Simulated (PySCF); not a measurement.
Several molecules and their computed UV-vis stick spectra, shuffled. Level of theory: PySCF 2.14.0, density-fitted response routines, TDDFT PBE0/def2-SVPD, vertical, gas phase, core orbitals frozen in the response. Geometries: GFN2-xTB; one conformer of each isolated species. Triplets are in the Tamm–Dancoff approximation. Ions are computed without counter-ions or solvent.

A. `C[S+](C)CF`
B. `F[SiH2]OC(=O)C`
C. `C#CC[N@H+](C)COC`
D. `C(/F)=C\O[SiH2]O`

Lowest singlet levels (six at most, fewer where fewer were computed) with oscillator strengths:

1. 6.31 eV (f 0.000); 6.85 eV (f 0.017); 7.18 eV (f 0.003); 7.44 eV (f 0.025); 7.48 eV (f 0.015); 7.76 eV (f 0.012); T1 5.31 eV
2. 5.85 eV (f 0.001); 7.42 eV (f 0.024); 7.64 eV (f 0.008); 8.23 eV (f 0.002); 8.24 eV (f 0.132); 8.37 eV (f 0.001); T1 5.29 eV
3. 5.91 eV (f 0.049); 6.41 eV (f 0.011); 6.73 eV (f 0.084); 6.85 eV (f 0.243); 7.30 eV (f 0.019); 7.34 eV (f 0.007); T1 4.11 eV
4. 8.16 eV (f 0.075); 8.28 eV (f 0.031); 8.69 eV (f 0.000); 9.18 eV (f 0.041); 9.28 eV (f 0.021); 9.33 eV (f 0.005); T1 6.72 eV

**Question.** Match each spectrum to its molecule.

**Answer.** 1 = C, 2 = B, 3 = D, 4 = A.
- A: S1 at 8.16 eV, HOMO→LUMO (91%); Löwdin shares by element: HOMO sulfur 52%, carbon 18% or more, fluorine 12% (atoms not listed hold the other 19%); LUMO sulfur 50%, carbon 34% (atoms not listed hold the other 16%); HOMO -14.75 and LUMO -5.32 eV; point group Cs, 1 of its 6 listed states under f = 0.0005.
- B: S1 at 5.85 eV, HOMO→LUMO (99%); S1 has the pattern of n→π* at C=O; HOMO -8.50 and LUMO -0.27 eV; point group Cs.
- C: S1 at 6.31 eV, HOMO→LUMO (68%), HOMO→LUMO+1 (25%); Löwdin shares by element: HOMO carbon 90% or more; LUMO carbon 37% or more, hydrogen 14% or more (atoms not listed hold the other 49%); HOMO -12.36 and LUMO -4.22 eV.
- D: S1 at 5.91 eV, HOMO→LUMO (90%); Löwdin shares by element: HOMO carbon 57%, oxygen 21% or more, fluorine 14%; LUMO oxygen 30%, silicon 27%, hydrogen 12% or more (atoms not listed hold the other 30%); HOMO -6.88 and LUMO -0.04 eV.
B and D have S1 within 0.06 eV of each other; their strongest listed levels stand at 8.24 eV (f 0.132) and 6.85 eV (f 0.243).

Timing: 4 timed runs behind this (TDDFT PBE0/def2-SVPD; inputs of 11 to 20 atoms) needed 16 to 42 s of wall time each, on one thread of various Arm Neoverse and Intel Xeon processors. The hosts were shared with other jobs, which can slow a run.
